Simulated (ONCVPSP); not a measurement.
## Pseudopotential generation for plutonium (Pu): ONCV, LDA (Perdew-Zunger), scalar-relativistic.

The input file (ONCVPSP 4.0.1):

```
# ATOM AND REFERENCE CONFIGURATION
# atsym  z   nc   nv     iexc    psfile
  Pu 94.00   13    4        3      upf
#
#   n    l    f
    1    0    2.00
    2    0    2.00
    2    1    6.00
    3    0    2.00
    3    1    6.00
    3    2   10.00
    4    0    2.00
    4    1    6.00
    4    2   10.00
    4    3   14.00
    5    0    2.00
    5    1    6.00
    5    2   10.00
    5    3    6.00
    6    0    2.00
    6    1    6.00
    7    0    2.00
#
# PSEUDOPOTENTIAL AND OPTIMIZATION
# lmax
    3
#
#   l,   rc,      ep,       ncon, nbas, qcut
    0    2.40    0.00    3    8    6.30
    1    2.25    0.00    4    8    7.60
    2    2.45    0.15    5    8    3.60
    3    1.80    0.00    5   10    8.50
#
# LOCAL POTENTIAL
# lloc, lpopt,  rc(5),   dvloc0
    4    5    1.35   -1.00
#
# VANDERBILT-KLEINMAN-BYLANDER PROJECTORs
# l, nproj, debl
    0    3    1.30
    1    1    2.60
    2    2    1.50
    3    3    1.40
#
# MODEL CORE CHARGE
# icmod, fcfact, rcfact
    0    0.00    0.00
#
# LOG DERIVATIVE ANALYSIS
# epsh1, epsh2, depsh
   -3.00    5.00    0.02
#
# OUTPUT GRID
# rlmax, drl
    6.00    0.01
#
# TEST CONFIGURATIONS
# ncnf
    4
# nvcnf
#   n    l    f
    4
    5    3    6.00
    6    0    2.00
    6    1    6.00
    7    0    1.00
#
    4
    5    3    6.00
    6    0    2.00
    6    1    6.00
    7    0    0.00
#
    4
    5    3    5.00
    6    0    2.00
    6    1    6.00
    7    0    0.00
#
    5
    5    3    6.00
    6    0    2.00
    6    1    6.00
    7    0    1.00
    7    1    1.00
#
```

Command:

```bash
oncvpsp.x < Pu.dat > Pu.out
```

Resulting log (shortened: citation, most of the input echo, consistency checks and plot data are left out):

```
ONCVPSP  (Optimized Norm-Conservinng Vanderbilt PSeudopotential)
scalar-relativistic version 4.0.1

#   n    l    f        energy (Ha)
    1    0    2.00    -4.4951845E+03
    2    0    2.00    -8.4742554E+02
    2    1    6.00    -6.9823717E+02
    3    0    2.00    -2.1538628E+02
    3    1    6.00    -1.7422644E+02
    3    2   10.00    -1.3981381E+02
    4    0    2.00    -5.5498298E+01
    4    1    6.00    -4.2073163E+01
    4    2   10.00    -2.9018215E+01
    4    3   14.00    -1.5318442E+01
    5    0    2.00    -1.2403607E+01
    5    1    6.00    -8.1944309E+00
    5    2   10.00    -3.8957308E+00
    5    3    6.00    -7.8078953E-02
    6    0    2.00    -1.8099590E+00
    6    1    6.00    -8.2820058E-01
    7    0    2.00    -1.4856593E-01

Reference configufation results
  iterations    30
  all-electron total energy (Ha)   -2.95564619D+04

Begin loop to  construct optimized pseudo wave functions
and semi-local pseudopoentials for all angular momenta

   Wellstate for l =  0  n =  8
     eigenvalue =   1.1514
     asymptotic potential =   1.6514
     half-point radius =  4.1512

Calculating optimized projector #   1

 for l=   0

    Fraction of norm inside rc  0.970807
    Optimizing pswf for qcut=   6.30 a_B^-1,  ecut=  19.83 Ha
    Residual kinetic energy error=  2.66D-08 Ha

    Energy error per electron        Cutoff
         Ha          eV             Ha
         0.01000     0.27211        8.70
         0.00100     0.02721       11.63
         0.00010     0.00272       13.99
         0.00001     0.00027       15.87

Calculating optimized projector #   2

 for l=   0

    Fraction of norm inside rc  0.084470
    Optimizing pswf for qcut=   6.30 a_B^-1,  ecut=  19.83 Ha
    Residual kinetic energy error=  1.34D-08 Ha

    Energy error per electron        Cutoff
         Ha          eV             Ha
         0.01000     0.27211        6.54
         0.00100     0.02721       10.35
         0.00010     0.00272       13.17
         0.00001     0.00027       15.43

Calculating optimized projector #   3

 for l=   0

    Fraction of norm inside rc  0.206828
    Optimizing pswf for qcut=   6.30 a_B^-1,  ecut=  19.83 Ha
    Residual kinetic energy error=  7.06D-08 Ha

    Energy error per electron        Cutoff
         Ha          eV             Ha
         0.01000     0.27211        9.52
         0.00100     0.02721       12.78
         0.00010     0.00272       15.18
         0.00001     0.00027       16.83

Calculating optimized projector #   1

 for l=   1

    Fraction of norm inside rc  0.804306
    Optimizing pswf for qcut=   7.60 a_B^-1,  ecut=  28.87 Ha
    Residual kinetic energy error=  1.35D-08 Ha

    Energy error per electron        Cutoff
         Ha          eV             Ha
         0.01000     0.27211       11.09
         0.00100     0.02721       15.41
         0.00010     0.00272       18.75
         0.00001     0.00027       21.58

WARNING wellstate: moderately localized bound state found for n= 6 l=  2
WARNING scattering state with energy  0.05000000
WARNING will be used for the first projector

   Wellstate for l =  2  n =  7
     eigenvalue =   0.0500
     asymptotic potential =   0.5500
     half-point radius = 28.3902

   Wellstate for l =  2  n =  8
     eigenvalue =   1.5500
     asymptotic potential =   2.0500
     half-point radius =  5.0797

Calculating optimized projector #   1

 for l=   2

    Fraction of norm inside rc  0.047868
    Optimizing pswf for qcut=   3.61 a_B^-1,  ecut=   6.50 Ha
    Residual kinetic energy error=  2.93D-05 Ha

    Energy error per electron        Cutoff
         Ha          eV             Ha
         0.01000     0.27211        2.18
         0.00100     0.02721        3.77
         0.00010     0.00272        5.29
         0.00001     0.00027       17.89

Calculating optimized projector #   2

 for l=   2

    Fraction of norm inside rc  0.134541
    Optimizing pswf for qcut=   3.61 a_B^-1,  ecut=   6.50 Ha
    Residual kinetic energy error=  4.81D-04 Ha

    Energy error per electron        Cutoff
         Ha          eV             Ha
         0.01000     0.27211        4.55
         0.00100     0.02721        5.89
         0.00010     0.00272       16.58
         0.00001     0.00027       45.07

   Wellstate for l =  3  n =  7
     eigenvalue =   1.3219
     asymptotic potential =   1.8219
     half-point radius =  5.1574

   Wellstate for l =  3  n =  7
     eigenvalue =   2.7219
     asymptotic potential =   3.2219
     half-point radius =  3.4340

Calculating optimized projector #   1

 for l=   3

    Fraction of norm inside rc  0.770307
    Optimizing pswf for qcut=   8.51 a_B^-1,  ecut=  36.19 Ha
    Residual kinetic energy error=  3.02D-04 Ha

    Energy error per electron        Cutoff
         Ha          eV             Ha
         0.01000     0.27211       28.91
         0.00100     0.02721       33.80
         0.00010     0.00272       64.36
         0.00001     0.00027      128.19

Calculating optimized projector #   2

 for l=   3

    Fraction of norm inside rc  0.068857
    Optimizing pswf for qcut=   8.51 a_B^-1,  ecut=  36.19 Ha
    Residual kinetic energy error=  2.20D-04 Ha

    Energy error per electron        Cutoff
         Ha          eV             Ha
         0.01000     0.27211       27.08
         0.00100     0.02721       32.97
         0.00010     0.00272       40.01
         0.00001     0.00027      101.15

Calculating optimized projector #   3

 for l=   3

    Fraction of norm inside rc  0.146603
    Optimizing pswf for qcut=   8.51 a_B^-1,  ecut=  36.19 Ha
    Residual kinetic energy error=  1.31D-03 Ha

    Energy error per electron        Cutoff
         Ha          eV             Ha
         0.01000     0.27211       31.17
         0.00100     0.02721       36.86
         0.00010     0.00272       54.35
         0.00001     0.00027      111.79

Construct Vanderbilt / Kleinmman-Bylander projectors

B matrix Hermiticity error, ll=   0
   1   2    1.6284E-04
   1   3   -4.2028E-04
   2   3    6.7001E-05

  Orthonormal projector coefficients  1.3606E+01  2.3891E+00  2.0021E-01

B matrix Hermiticity error, ll=   2
   1   2    3.5808E-05

  Orthonormal projector coefficients  5.8085E+00  5.7136E-01

B matrix Hermiticity error, ll=   3
   1   2   -1.8863E-04
   1   3   -4.5025E-04
   2   3   -1.0885E-04

  Orthonormal projector coefficients -6.0761E+01 -3.4520E+00 -1.7808E+00

Pseudoatom total energy  -70.790182

Diagnostic tests using Vanderbilt-Kleinman-Bylander pseudopotentials
  1 or more projectors used as specified by nproj input data

   l    rcore       rmatch      e in        delta e   norm test  slope test

   0   2.4079429   2.4810532  -1.8099590   0.0000045   1.0001576   1.0001491
   0   2.4079429   2.4810532  -0.1485659   0.0000019   1.0000303   1.0000160
   0   2.4079429   2.4810532   1.1514341   0.0000208   1.0001920   1.0001920

   1   2.2545942   2.3230486  -0.8282006  -0.0000022   0.9999974   1.0000044

   2   2.4515464   2.5259807   0.0500000   0.0000016   1.0000752   1.0000752
   2   2.4515464   2.5259807   1.5500000   0.0000051   1.0002709   1.0002709

   3   1.8069374   1.8617999  -0.0780790  -0.0000134   1.0001571   1.0001236
   3   1.8069374   1.8617999   1.3219210   0.0000157   1.0003809   1.0003809
   3   1.8069374   1.8617999   2.7219211   0.0000002   1.0004792   1.0004792

 Testing for bound ghosts
   n   l    E NL Schr. Eq   E Basis Diag.   E Cutoff

       0                       -2.159019     60.63  WARNING - GHOST(-)
   1   0       -1.809954       -1.809953     60.63
   2   0       -0.148564       -0.132337     60.63

       1                       -1.218847     43.90  WARNING - GHOST(-)
   2   1       -0.828203       -0.828186     43.90

   3   2       -0.054744       -0.044063     57.20

   4   3       -0.078092       -0.076097    226.82

 Testing for highly-localized positive-energy ghosts
       l    <radius>/rc     E Basis Diag.   E Cutoff

       2        0.991653        4.308633     57.20  WARNING - GHOST(+)

       3        0.491390       37.495598    226.82  WARNING - GHOST(+)

       3        0.668914       73.318674    226.82  WARNING - GHOST(+)

Test configuration 0

   n   l     f        eae           eps        diff
   1   0  2.0000-4495.18448654
   2   0  2.0000 -847.42553794
   2   1  6.0000 -698.23717452
   3   0  2.0000 -215.38627716
   3   1  6.0000 -174.22644262
   3   2 10.0000 -139.81381193
   4   0  2.0000  -55.49829768
   4   1  6.0000  -42.07316342
   4   2 10.0000  -29.01821491
   4   3 14.0000  -15.31844205
   5   0  2.0000  -12.40360734
   5   1  6.0000   -8.19443087
   5   2 10.0000   -3.89573078
   5   3  6.0000   -0.07807895   -0.07809238   -1.34D-05
   6   0  2.0000   -1.80995899   -1.80995448    4.51D-06
   6   1  6.0000   -0.82820058   -0.82820278   -2.20D-06
   7   0  2.0000   -0.14856593   -0.14856407    1.87D-06

    Total energies and differences
      AE_ref= -2.95564619D+04  AE_tst= -2.95564619D+04  dif=  0.00D+00
      PS_ref= -7.07901822D+01  PS_tst= -7.07901822D+01  dif= -1.42D-14
      PSP excitation error=  1.42D-14

Test configuration 1

   n   l     f        eae           eps        diff
   1   0  2.0000-4495.41311581
   2   0  2.0000 -847.65307031
   2   1  6.0000 -698.46475050
   3   0  2.0000 -215.61279091
   3   1  6.0000 -174.45295530
   3   2 10.0000 -140.04036535
   4   0  2.0000  -55.72498565
   4   1  6.0000  -42.29988087
   4   2 10.0000  -29.24492719
   4   3 14.0000  -15.54504270
   5   0  2.0000  -12.63041347
   5   1  6.0000   -8.42147276
   5   2 10.0000   -4.12331553
   5   3  6.0000   -0.30639497   -0.30643758   -4.26D-05
   6   0  2.0000   -2.04071602   -2.04026033    4.56D-04
   6   1  6.0000   -1.05893149   -1.05877918    1.52D-04
   7   0  1.0000   -0.33903992   -0.33900187    3.80D-05

    Total energies and differences
      AE_ref= -2.95564619D+04  AE_tst= -2.95562202D+04  dif=  2.42D-01
      PS_ref= -7.07901822D+01  PS_tst= -7.05483085D+01  dif=  2.42D-01
      PSP excitation error= -1.57D-04

Test configuration 2

   n   l     f        eae           eps        diff
   1   0  2.0000-4495.67662841
   2   0  2.0000 -847.91500984
   2   1  6.0000 -698.72674076
   3   0  2.0000 -215.87332737
   3   1  6.0000 -174.71348737
   3   2 10.0000 -140.30095384
   4   0  2.0000  -55.98572092
   4   1  6.0000  -42.56064724
   4   2 10.0000  -29.50568083
   4   3 14.0000  -15.80564531
   5   0  2.0000  -12.89116191
   5   1  6.0000   -8.68248204
   5   2 10.0000   -4.38493771
   5   3  6.0000   -0.56774526   -0.56809725   -3.52D-04
   6   0  2.0000   -2.30558793   -2.30482049    7.67D-04
   6   1  6.0000   -1.32213470   -1.32178722    3.47D-04

    Total energies and differences
      AE_ref= -2.95564619D+04  AE_tst= -2.95557798D+04  dif=  6.82D-01
      PS_ref= -7.07901822D+01  PS_tst= -7.01077163D+01  dif=  6.82D-01
      PSP excitation error= -3.96D-04

Test configuration 3

psatom: WARNING lschvkbb convergence error n,l,iter=   4   3   3
ea(ii),et,emin,emax -7.809238E-02 -8.590162E-02 -8.590162E-02 -8.590162E-02
run_config: WARNING for fully non-local PS atom, stg. 1
 WARNING no output for configuration 4

Test configuration 4

psatom: WARNING lschvkbb convergence error n,l,iter=   3   1   2
ea(ii),et,emin,emax -1.912785E-01 -2.104064E-01 -2.104064E-01 -2.104064E-01
run_config: WARNING for fully non-local PS atom, stg. 2
 WARNING no output for configuration 5
```

Note: ghosts flagged at negative energy: s at -58.7 eV, p at -33.2 eV; GHOST(+) flagged for d at 117.2 eV. A true bound ghost makes a file unfit for plane-wave use.

The run took about 6.3 s on one core of a shared server CPU.
